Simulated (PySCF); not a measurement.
Input for PySCF:
```python
from pyscf import gto, scf, dft

mol = gto.M(
    atom='''
C     2.95261923    0.25397775   -0.60529785
C     2.21997415   -0.92835751   -0.96403998
O     0.76343917   -0.71333744   -1.12662649
Ge   -0.36167454   -0.01236693   -0.00611070
Cl   -0.22254840    2.15705464    0.14294302
Cl   -2.18390114   -0.58132129   -0.82223440
Cl   -0.04175622   -0.87967564    1.94879392
H     2.86340088    1.00353567   -1.34118842
H     4.05846359   -0.04327884   -0.57368448
H     2.72994519    0.60339218    0.40632765
H     2.53674303   -1.39052973   -1.88195755
H     2.26439649   -1.70775979   -0.18054002
''',
    basis='sto-3g',
    verbose=4,
)

mf = dft.RKS(mol)
mf.xc = 'r2scan'
mf.kernel()
g = mf.nuc_grad_method()
grad = g.kernel()
```

Question: What does this run give for the HOMO-LUMO gap, HOMO energy, Mulliken (on the basis functions themselves) charges in atom order, total energy?

Answer: 
* **HOMO-LUMO gap**: 4.43 eV
* **HOMO energy**: -4.26 eV
* **Mulliken (on the basis functions themselves) charges in atom order**: C1 -0.25, C2 -0.05, O3 -0.31, Ge4 0.94, Cl5 -0.28, Cl6 -0.26, Cl7 -0.29, H8 0.11, H9 0.09, H10 0.10, H11 0.11, H12 0.09
* **total energy**: -3571.218941 Ha

Question: Roughly what does it cost on one core?

Answer: around 20 core-seconds (rough).
